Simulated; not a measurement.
The numbers below are computed, except where a source is named.
Task: Spin polarisation of the 7p3 shell in Mc. Start: [Rn] 5f14 6d10 7s2 7p(up 1.5, down 1.5); electrons of 7p are moved from spin down to spin up, other shells keep equal spins. Code: a radial shooting solver on a logarithmic mesh with Libxc functionals. Model: scalar-relativistic Kohn-Sham, r2SCAN, spin-polarised, spherical densities, finite nucleus; meta-GGA in the generalised Kohn-Sham scheme; Fermi nuclear charge, rms radius of each element as measured or else 0.836 A^(1/3) + 0.57 fm. Estimate the energy gained and the exchange splitting at a moment of 2.25 Bohr magnetons.

Result: At moment 2.25 the spin-polarisation energy is -1.129 eV and the 7p exchange splitting 1.999 eV, that is 0.888 eV per Bohr magneton; E = -I m^2/4 would give I = 0.892 eV.

Two timed runs behind this took 0.38 s of wall time each, on one thread (processor not recorded).
